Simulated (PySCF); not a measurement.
C6H14O3. Atoms are numbered in the order given.

```xyz
23

C     -4.3346     0.1123    -0.3522
O     -3.3370     0.9048     0.2504
C     -2.0349     0.6818    -0.2535
C     -1.3639    -0.5534     0.3725
O     -0.0788    -0.8113    -0.1573
C      0.9481     0.0161     0.3512
C      2.2713    -0.5076    -0.1865
O      3.2978     0.3311     0.2876
C      4.5737    -0.0624    -0.1504
H     -5.3064     0.4131     0.0862
H     -4.2014    -0.9817    -0.1739
H     -4.3814     0.2710    -1.4578
H     -2.0348     0.5685    -1.3658
H     -1.4477     1.5932    -0.0142
H     -1.9714    -1.4581     0.1604
H     -1.3311    -0.4264     1.4821
H      0.9650    -0.0011     1.4689
H      0.8348     1.0836     0.0444
H      2.2338    -0.5231    -1.3053
H      2.4154    -1.5670     0.1447
H      4.6600    -0.0498    -1.2653
H      5.3104     0.6512     0.2677
H      4.8404    -1.0918     0.1957
```

Geometry: PBE-D3(BJ)/def2-SVP. Other conformers were not sampled.

Calculation: B3LYP/def2-SVP run with PySCF.

ESP charges are fitted to the potential on shells at 1.4 to 2.0 van der Waals radii. Atomic charges (e):

```tsv
atom	ESP fit	meta-Löwdin	Mulliken	IAO	Löwdin
C1	-0.04	-0.06	0.18	-0.16	0.07
O2	-0.37	…	-0.39	-0.38	-0.18
C3	0.10	0.04	0.17	-0.04	0.06
C4	0.20	…	0.19	-0.04	0.06
O5	-0.49	…	-0.40	-0.39	-0.17
C6	0.17	…	0.20	-0.02	0.07
C7	0.18	0.05	0.20	-0.02	0.07
O8	-0.36	…	-0.39	-0.38	-0.18
C9	-0.07	-0.06	0.18	-0.16	0.07
H10	0.09	0.11	0.03	0.14	0.02
H11	0.04	0.07	0.00	0.10	0.00
H12	0.05	0.08	0.00	0.11	0.01
H13	0.05	0.07	-0.01	0.10	0.01
H14	0.05	0.09	0.01	0.13	0.02
H15	0.06	…	0.01	0.13	0.02
H16	0.01	…	0.00	0.11	0.01
H17	0.03	…	0.00	0.11	0.01
H18	0.01	…	0.00	0.11	0.01
H19	0.03	0.07	-0.01	0.10	0.01
H20	0.03	0.07	-0.01	0.10	0.01
H21	0.06	0.07	0.00	0.11	0.00
H22	0.10	0.10	0.03	0.14	0.02
H23	0.05	0.07	0.00	0.11	0.00
```

Question: Complete the blanks. (The exact figures need the calculation; the answer reports its results.)

Answer: 
- O2, meta-Löwdin: -0.40
- C4, meta-Löwdin: 0.04
- O5, meta-Löwdin: -0.41
- C6, meta-Löwdin: 0.05
- O8, meta-Löwdin: -0.39
- H15, meta-Löwdin: 0.09
- H16, meta-Löwdin: 0.07
- H17, meta-Löwdin: 0.07
- H18, meta-Löwdin: 0.07

Question: Give the Mayer and Wiberg (Löwdin basis) orders of the bonds. (The exact figures need the calculation; the answer reports its results.)

Answer: 
| bond | Mayer | Wiberg |
|---|---|---|
| C1–O2 | 1.00 | 1.17 |
| O2–C3 | 1.00 | 1.16 |
| C3–C4 | 1.06 | 1.04 |
| C4–O5 | 1.00 | 1.15 |
| O5–C6 | 0.99 | 1.14 |
| C6–C7 | 1.06 | 1.05 |
| C7–O8 | 1.00 | 1.15 |
| O8–C9 | 1.00 | 1.17 |
| C1–H10 | 0.98 | 0.97 |
| C1–H11 | 0.96 | 0.96 |
| C1–H12 | 0.96 | 0.96 |
| C3–H13 | 0.93 | 0.93 |
| C3–H14 | 0.95 | 0.94 |
| C4–H15 | 0.95 | 0.94 |
| C4–H16 | 0.93 | 0.93 |
| C6–H17 | 0.93 | 0.93 |
| C6–H18 | 0.93 | 0.93 |
| C7–H19 | 0.93 | 0.93 |
| C7–H20 | 0.93 | 0.93 |
| C9–H21 | 0.96 | 0.96 |
| C9–H22 | 0.98 | 0.97 |
| C9–H23 | 0.96 | 0.96 |
